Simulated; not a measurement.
The gradient vanishes at this geometry of H5N, reached from a start meant as NH5, here in pieces H4N + H.

```xyz
6

N      0.0000     0.0000     0.3191
H      0.0000     0.0000     1.3291
H      0.0000     0.0000    -1.9220
H      0.9000     0.0000    -0.1539
H     -0.4500     0.7794    -0.1540
H     -0.4500    -0.7794    -0.1540
```
Charge 0, spin multiplicity 1.

Question: Is this stationary point a minimum or a saddle point for Hartree-Fock/6-31G, restricted? Give the evidence from the Hessian.

Answer: Saddle of order 2, 552i, 552i cm⁻¹. Harmonic wavenumbers (cm⁻¹): 552i, 552i, 1160, 1569, 1569, 1636, 1812, 1812, 3464, 3558, 3558, 3698. The lowest imaginary mode moves mainly H3, H5, H6, H2. Stepping along the imaginary modes and relaxing lowers the energy by 80.6 kcal/mol: it ends as a complex of H3N + H2 (closest contact N1···H4 3.0 Å), SMILES N.[H][H], and the point group is then C3v (minimum of the loosely bound pieces). At the end point: Distances between the pieces and their soft modes are only loosely converged.
